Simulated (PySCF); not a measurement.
Compound: Cu(NH3)(OMe), CH6CuNO (singlet state).
SMILES: `C[O][Cu]<-[NH3]`

Method: TDDFT PBE0/def2-SVPD, vertical, gas phase, core orbitals frozen in the response in PySCF 2.14.0, density-fitted response routines. Geometry: PBE0-D3(BJ)/def2-SVP; no solvent, vibrations or thermal averaging.

| state | E (eV) | λ (nm) | f | \|μ\| (D) | main configurations (H = HOMO, L = LUMO) |
| --- | --- | --- | --- | --- | --- |
| S1 | 3.34 | 371.7 | 0.0013 | 0.32 | H→L (95%) |
| S2 | 3.69 | 336.2 | 0.036 | 1.61 | H-1→L (96%) |
| S3 | 4.62 | 268.2 | 0.0011 | 0.25 | H→L+1 (95%) |
| S4 | 4.63 | 268.0 | 0.0001 | 0.08 | H-2→L (77%), H-5→L (14%) |
| S5 | 4.81 | 257.7 | 0.039 | 1.47 | H→L+2 (77%), H-1→L+1 (19%) |
| S6 | 4.88 | 254.2 | 0.0001 | 0.09 | H-3→L (93%) |
| S7 | 4.88 | 254.1 | 0.0000 | 0.03 | H-4→L (93%) |
| S8 | 4.93 | 251.4 | 0.038 | 1.43 | H-1→L+1 (77%), H→L+2 (18%) |
| S9 | 4.96 | 250.0 | 0.055 | 1.70 | H-1→L+2 (93%) |
| S10 | 5.18 | 239.5 | 0.0094 | 0.69 | H→L+3 (74%), H-6→L (14%) |
| S11 | 5.41 | 229.0 | 0.0012 | 0.24 | H-6→L (75%), H→L+3 (19%) |
| S12 | 5.43 | 228.2 | 0.013 | 0.80 | H-5→L (57%), H-1→L+3 (30%), H-2→L (9%) |
| S13 | 5.51 | 225.2 | 0.0073 | 0.59 | H-1→L+3 (65%), H-5→L (18%), H-2→L (11%) |
| S14 | 6.01 | 206.4 | 0.053 | 1.53 | H-2→L+1 (90%) |

Triplets (Tamm–Dancoff): T1 3.16 eV, H-1→L (82%); T2 3.20 eV, H→L (90%); T3 4.22 eV, H-2→L (78%); T4 4.53 eV, H-1→L+1 (57%), H→L+2 (20%).

The lowest singlet comes at 372 nm (322 kJ/mol) in the ultraviolet; it is very weak; its leading configuration is HOMO→LUMO (95%). The largest oscillator strength of a single state is 0.055. S3/S4 and S6/S7 lie within about 0.01 eV of each other in each set. For S1 the Löwdin share of copper is 18% in HOMO and 50% in LUMO. The oscillator strengths of these states sum to 0.255; summed over the whole spectrum of an exact calculation they would give the number of electrons, 56 (Thomas–Reiche–Kuhn). Orbital energies (eV): HOMO-3 -7.31, HOMO-2 -6.82, HOMO-1 -5.48, HOMO -5.29, LUMO -0.87, LUMO+1 0.53, LUMO+2 0.61. Of the 14 states listed, 6 reach f = 0.01 and 3 stay under 0.0005. No computed singlet lies in the visible range (380 to 750 nm); the lowest, at 372 nm, stands 0.07 eV above its violet end (3.26 eV); a Tamm–Dancoff triplet lies at 392 nm, without intensity as long as spin–orbit coupling is left out. Orbitals of the list HOMO-3 to LUMO+2 that lie within 0.01 eV of each other are written together with a slash and their weights summed (≥ marks a lower bound); for degenerate orbitals outside that list single weights are arbitrary. Only the lowest 15 singlets were computed, as vertical energies without vibronic structure. The highest level found (6.06 eV, f 0.038 so far) is left out, since the window may have cut off a degenerate partner.

Cost: the TDDFT PBE0/def2-SVPD run behind this (10 atoms in its input) took 54 s on one thread of Intel Xeon at 2.5 GHz, with a peak memory of 0.66 GiB. The host was shared, so the time is rough.
